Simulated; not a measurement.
Calculated with an electronic-structure code (gas phase, PBE0-D4/def2-TZVP geometries, no zero-point term in ΔE). CCSD(T)/CBS adds triple-zeta CCSD(T) − MP2 to the extrapolated MP2 energy (def2 sets, frozen cores). This one scheme is used for every species. DFT in def2-TZVPP. One conformer a species, not always the lowest.

`FC1O[SiH2]1` + `CBO` → `CBOC1O[SiH2]1` + H–F  (substitution at a C–F bond)

`FC1O[SiH2]1`:

Cartesian coordinates in Å:
```
F -0.426 -1.613 -1.044
C -0.665 -0.399 -0.481
O -0.583 -0.429 0.934
Si 0.668 0.525 0.344
H -1.609 -0.009 -0.857
H 2.026 -0.044 0.443
H 0.589 1.967 0.660
```

`CBO`:

```xyz
8

C    -0.738   -0.185    0.659
B     0.536    0.124   -0.185
O     0.448    0.153   -1.538
H    -1.628   -0.358    0.052
H    -0.940    0.638    1.354
H    -0.567   -1.064    1.292
H     1.605    0.340    0.332
H     1.284    0.352   -1.966
```

`CBOC1O[SiH2]1`:

Z-matrix (Å, degrees):
```
C
B 1 1.557
H 1 1.096 2 110.0
H 1 1.096 2 110.1 3 115.7
H 1 1.091 2 113.5 3 -122.1
O 2 1.357 1 119.5 3 120.8
H 2 1.205 1 122.5 3 -58.6
C 6 1.386 2 121.5 1 179.8
O 8 1.439 6 112.5 2 -120.3
Si 8 1.819 6 120.6 2 171.7
H 8 1.091 6 112.4 2 7.9
H 10 1.477 8 121.0 6 0.5
H 10 1.480 8 123.4 6 -162.7
```

H–F:

```xyz
2

F    -0.242    0.110   -0.375
H     0.242   -0.110    0.375
```

| level | ΔE (kJ/mol) | difference from CCSD(T)/CBS |
| --- | --- | --- |
| PBE-D4 | 3.9 | 10.5 |
| r2SCAN-D4 | 6.1 | 12.7 |
| PBE0-D4 | 0.8 | 7.4 |
| PBE0 | 5.4 | 12.0 |
| HF/def2-TZVPP | 10.6 | 17.2 |
| SCS-MP2/def2-TZVPP | -4.1 | 2.5 |
| MP2/def2-QZVPP | -10.9 | -4.3 |
| HF/CBS(def2) | 10.1 | 16.7 |
| MP2/CBS(def2) | -11.8 | -5.2 |
| CCSD/CBS(def2) | -4.6 | 2.0 |
| CCSD(T)/CBS | -6.6 | 0 |

Largest T1 diagnostic among the species: 0.015.

The D4 term adds −7.8 kJ/mol with B3LYP and −4.6 kJ/mol with PBE0; it sums over pairs of atoms, weighted by their polarisabilities, and B3LYP, whose exchange is more repulsive, gets the larger term. In def2-TZVPP, CCSD(T) changes the Hartree–Fock value by −14.5 kJ/mol (the triples alone add −2.0 kJ/mol) and MP2 changes it by −19.8 kJ/mol.

B3LYP here is the variant with VWN-RPA as its local correlation; programs differ in this.

CCSD(T)/CBS has its own doubt, a few kJ/mol and more with outer-core shells, so smaller differences from it don't rank the levels.

Wall-clock times of runs on species here (2 to 13 atoms): CCSD(T)/def2-QZVPP single point, 0.75 s on 2 threads; PBE0-D4/def2-TZVPP single point (4 runs), 0.15 to 5.5 s each on 2 to 4 threads; r2SCAN-D4/def2-TZVPP single point (4 runs), 0.5 to 8 s each on 2 to 4 threads; MP2/def2-QZVPP single point (3 runs), 9 to 44 s each on 2 to 4 threads; CCSD(T)/def2-TZVPP single point (4 runs), 0.25 s to 11 min each on 2 to 4 threads; PBE0-D4/def2-TZVP vibrational analysis (3 runs), 1.2 to 78 s each on 2 threads. They ran on Arm Neoverse V1 or Intel Xeon Platinum 8175M (where recorded). Some hosts were shared, so the times are rough. The program was a development build.
